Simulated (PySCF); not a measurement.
**¹⁵N chemical shifts**

[PySCF: shieldings: GIAO PBE0/pcSseg-1; structure optimised with GFN2-xTB; equivalent nuclei averaged; no relativistic terms; gas phase; one conformer]

Shieldings were converted by a linear fit to measured shifts: ¹⁵N (scatter 6.3 ppm rms vs CH3NO2, solution or neat liquid). Occasional misses reach two or three times the rms, and more in compound classes unlike the fitted ones.

Task: Give the ¹⁵N shifts of `N#C[C@@H]1CC[C@H]1[SiH2]P`, `CCNC[SiH2]C#N`, `CC1=NN([SiH3])CC1`, `C=CCC#N`, `CCc1nnc(C)cc1C#N`.

Result: 
| compound | environment | δ (ppm) |
| --- | --- | --- |
| N#C[C@@H]1CC[C@H]1[SiH2]P | nitrile nitrogen | -117.6 |
| [CH3:1][CH2:2][NH:3][CH2:4][SiH2:5][C:6]#[N:7] | N7: nitrile nitrogen | -57.7 |
| [CH3:1][CH2:2][NH:3][CH2:4][SiH2:5][C:6]#[N:7] | N3: amine nitrogen | -348.1 |
| [CH3:1][C:2]1=[N:3][N:4]([SiH3:5])[CH2:6][CH2:7]1 | N3: imine nitrogen | -47.0 |
| [CH3:1][C:2]1=[N:3][N:4]([SiH3:5])[CH2:6][CH2:7]1 | N4: nitrogen bonded to O or N | -280.2 |
| C=CCC#N | nitrile nitrogen | -117.1 |
| [CH3:1][CH2:2][c:3]1[n:4][n:5][c:6]([CH3:7])[cH:8][c:9]1[C:10]#[N:11] | N5: pyridine-type ring nitrogen | 43.6 |
| [CH3:1][CH2:2][c:3]1[n:4][n:5][c:6]([CH3:7])[cH:8][c:9]1[C:10]#[N:11] | N4: pyridine-type ring nitrogen | 27.6 |
| [CH3:1][CH2:2][c:3]1[n:4][n:5][c:6]([CH3:7])[cH:8][c:9]1[C:10]#[N:11] | N11: nitrile nitrogen | -85.7 |

Task: Match the shifts -85.9, -110.0, -363.7 ppm to `N#CCCP=C=O`, `CP(N)c1ccoc1`, `C=CC1=NC1`.

Result: -85.9: C=CC1=NC1 (imine nitrogen); -110.0: N#CCCP=C=O (nitrile nitrogen); -363.7: CP(N)c1ccoc1 (nitrogen bonded to P, 2 H).

Timing: 8 timed runs behind this (PBE0/pcSseg-1 NMR shielding; inputs of 10 to 20 atoms) took 10 s to 1.9 min of wall time each (median 63 s), on one thread of Arm Neoverse N1 (where recorded). Some hosts were shared, so the times are rough.
